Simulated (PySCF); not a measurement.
## Field gradients at the hydrogen positions

C₄H₉PSi.
Cartesian coordinates in Å at the GFN2-xTB level; atoms count from 1:
```
atom  x, y, z in Å
C1    -2.3829   -0.8568   -0.1472
C2    -1.8080    0.2977   -0.4571
C3    -0.3764    0.5497   -0.4714
C4     0.0786    1.7612   -0.8006
Si5    0.8395   -0.8354   -0.0303
P6     2.9061   -0.0271   -0.3571
H7    -1.8074   -1.7236    0.1280
H8    -3.4533   -0.9747   -0.1577
H9    -2.4296    1.1435   -0.7298
H10   -0.5816    2.5757   -1.0605
H11    1.1356    1.9817   -0.8281
H12    0.6237   -1.2885    1.3539
H13    0.6963   -1.9881   -0.9310
H14    3.5384   -1.1758    0.0750
H15    3.0167    0.5684    0.8862
```

Level: PBE0/pcSseg-1 (PySCF, non-relativistic); Q(2H) = 0.00286 b; rigid geometry, the same for H and D, with no vibrational averaging.

Question: Rank these positions by the coupling χzz of a deuteron there, largest first.
A. H12 (Si–H hydrogen)
B. H10 (vinylic hydrogen)
C. H14 (P–H hydrogen)
D. H9 (vinylic hydrogen)
E. H7 (vinylic hydrogen)

Answer: E (227 kHz), B (222 kHz), D (214 kHz), C (147 kHz), A (105 kHz).

Q: Tabulate Vzz, the asymmetry η and χzz = 234.96 MHz × Q × Vzz for every hydrogen position.

A: 
```tsv
atom	bonded to	bond length (Å)	Vzz (au)	η	χzz (kHz)
H7	C1	1.076	0.3373	0.08	227
H8	C1	1.077	0.3372	0.05	227
H9	C2	1.084	0.3181	0.07	214
H10	C4	1.080	0.3296	0.05	222
H11	C4	1.080	0.3255	0.07	219
H12	Si5	1.472	0.1567	0.01	105
H13	Si5	1.470	0.1583	0.02	106
H14	P6	1.381	0.2188	0.07	147
H15	P6	1.383	0.2157	0.07	145
```

Q: Average by the element that carries the hydrogen.

A: on C: 221 kHz over 5 positions, mean bond length 1.080 Å; on Si: 106 kHz over 2 positions, mean bond length 1.471 Å; on P: 146 kHz over 2 positions, mean bond length 1.382 Å.

Q: A static deuteron (I = 1) shows a doublet split by (3/2)χ, (3/4)χ(1 + η) and (3/4)χ(1 − η) with the field along z, y and x of the gradient. What are these for H12?

A: With |χ| = 105.3 kHz and η = 0.011: 158, 80 and 78 kHz, to first order and without motion.

Geometry: GFN2-xTB, one conformer, isolated molecule. GFN2-xTB bond lengths can be off by several hundredths of an ångström, more for odd bonds, and the gradients follow them. The small basis limits the accuracy of the gradients.

Run time: the PBE0/pcSseg-1 NMR shielding run behind this (15 atoms in its input) took 45 s of wall time on one thread of Arm Neoverse N1, with a peak memory of 0.74 GiB. The host was shared with other jobs, which can slow a run.
